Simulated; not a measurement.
Harmonic frequencies (cm⁻¹) at PBE0-D4/def2-TZVP from the program: 112, 213, 226, 344, 402, 479, 769, 800, 917, 1002, 1080, 1144, 1154, 1267, 1299, 1356, 1397, 1409, 1468, 1490, 1500, 3056, 3072, 3099, 3117, 3133, 3146.

Each molecule was computed in one conformer, which needn't be the lowest.

Question: Which molecule is it?
A. `[SiH3][NH][Al]1[O][CH]1Cl`
B. `C[CH](O)[GaH2]`
C. `CCC(F)Cl`
D. `CC(C)(F)Cl`

Answer: C.

Wall times of runs on species here: PBE0-D4/def2-TZVP vibrational analysis (4 runs), 75 s to 3.8 min each. They ran on 2 to 4 threads of various AMD EPYC, Arm Neoverse and Intel Xeon processors, plus one NVIDIA H100 GPU for one of the runs. Shared hosts and GPUs; development build.
